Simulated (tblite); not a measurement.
Compound: C₄H₆F₂NO (doublet state).
Atom-mapped SMILES: `[H]/[N:3]=[C:2](/[CH3:1])[CH2:4][O:5][C:6]([F:7])[F:8]` (hydrogens: H9, H10, H11 on C1; H12 on N3; H13, H14 on C4)

A start from a force field or distance geometry was refined with GFN2-xTB geometry optimisation, gas phase in tblite. Values at the start:

```
coordinate    start
     C1–C2  1.494 Å
     C1–H9  1.109 Å
     C2=N3  1.274 Å
     C2–C4  1.514 Å
    N3–H12  1.034 Å
     C4–O5  1.398 Å
    C4–H13  1.076 Å
     O5–C6  1.353 Å
     C6–F7  1.347 Å
  C1–C2–N3   121.2°
  C1–C2–C4   117.5°
  C2–C4–O5   104.9°
  N3–C2–C4   121.3°
  C4–O5–C6   115.6°
  O5–C6–F7   118.1°
  F7–C6–F8   117.2°
```

Q: How do these coordinates change at the GFN2-xTB level?

A: 
```
coordinate  GFN2-xTB (Å or °)  change
     C4–O5              1.452  +0.054
     O5–C6              1.304  -0.049
     C1–H9              1.085  -0.024
     C2=N3              1.253  -0.021
    C4–H13              1.096  +0.020
    N3–H12              1.016  -0.018
     C2–C4              1.524  +0.010
     C6–F7              1.356  +0.009
     C1–C2              1.488  -0.006
  F7–C6–F8              107.5    -9.7
  C2–C4–O5              112.8    +7.9
  C4–O5–C6              121.6    +6.0
  N3–C2–C4              122.7    +1.4
  C1–C2–N3              120.1    -1.1
  O5–C6–F7              117.3    -0.8
  C1–C2–C4              117.1    -0.4
```

The energy falls by 60.9 kJ/mol over 116 L-BFGS steps, the largest force on an atom goes from 2.31 to 0.006 eV/Å, and the atoms move by 0.960 Å rms after alignment. The bond that changes most is C4–O5 (ends: carbon bonded to C, O and 2 H; oxygen bonded to 2 C), which lengthens by 0.054 Å. Bonds longer at the end by more than 0.005 Å: 5 of 13; shorter: 8. Among the dihedrals that turn most is C4–O5–C6–F7, from 126° to -96°. Rotational constants go from 4362, 979.1, 891.4 to 3970, 1247, 1060 MHz.

Time: 0.47 s wall. Hardware: one thread, Arm Neoverse V2 (aarch64), shared host.

Its lowest GFN2-xTB frequency is 8 cm⁻¹, too small to tell a flat minimum from a shallow saddle. 3 starts were optimised and ended at 0.00, 1.24 and 1.27 kcal/mol (GFN2-xTB); the lowest of these is shown.

One conformer stands for the species.

These are computed values.
